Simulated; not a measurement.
`S[SiH]1CN1` + HCl → `Cl[SiH]1CN1` + H₂S at 298.15 K and 1 bar (ligand exchange at the Si–S bond).

Gas-phase electronic energies from the program, PBE0-D4/def2-TZVP geometries. CBS: MP2 limit from def2 TZ/QZ plus the TZ coupled-cluster correction, frozen cores. This one scheme is used for every species. Each species was taken in one conformer, which may not be the lowest.

```json
{"species": "`S[SiH]1CN1`", "CCSD(T)/CBS energy (Eh)": "-782.61161", "H − E (kJ/mol)": "176.9", "S (J/(mol·K))": "313.9"}
{"species": "HCl", "CCSD(T)/CBS energy (Eh)": "-460.38127", "H − E (kJ/mol)": "26.6", "S (J/(mol·K))": "186.8"}
{"species": "`Cl[SiH]1CN1`", "CCSD(T)/CBS energy (Eh)": "-844.03308", "H − E (kJ/mol)": "154.1", "S (J/(mol·K))": "302.5"}
{"species": "H₂S", "CCSD(T)/CBS energy (Eh)": "-398.97279", "H − E (kJ/mol)": "49.9", "S (J/(mol·K))": "205.7"}
```

H − E and S are ideal-gas, rigid-rotor, harmonic terms from PBE0-D4/def2-TZVP, for one conformer and one mirror image of each species. 1 Eh = 2625.50 kJ/mol, R = 8.31446 J/(mol·K).

Task: By hand: ΔE, ΔH, ΔS and ΔG.

Result: ΔE = (-844.03308) + (-398.97279) − (-782.61161) − (-460.38127) = -0.01299 Eh = -34.1 kJ/mol. Δ(H − E) = 154.1 + 49.9 − 176.9 − 26.6 = 0.5, so ΔH = -33.6 kJ/mol. ΔS = 302.5 + 205.7 − 313.9 − 186.8 = 7.5 J/(mol·K). ΔG = -33.6 − 298.15 × (7.5)/1000 = -35.8 kJ/mol.

Task: By hand: the equilibrium constant, and the temperature at which ΔG would vanish if ΔH and ΔS stayed fixed.

Result: log₁₀ K = −ΔG/(RT ln 10) = 6.3. ΔH and −TΔS have one sign here, so there is no such temperature.

The number of gas molecules stays the same, so ΔS is small and ΔH decides. A doubt of 5 kJ/mol in ΔE shifts log₁₀ K by 0.9 here. Other conformers and mirror images would add mixing entropy, several J/(mol·K) or more a flexible species. These are equilibria of isolated gas molecules and say nothing of rates. Largest T1 diagnostic: 0.012 (customary marks: 0.02 for closed shells, 0.045 for open ones).

ΔS is within the doubt of such terms, so its sign, and with it that verdict, could turn.

Wall-clock times of runs on species here (2 to 9 atoms): PBE0-D4/def2-TZVP relaxation (4 runs), 0.6 to 41 s each; PBE0-D4/def2-TZVP vibrational analysis (4 runs), 1.5 s to 3.2 min each. They ran on 2 threads of Intel Xeon Platinum 8259CL (where recorded). Some hosts were shared, so the times are rough. The program was a development build.
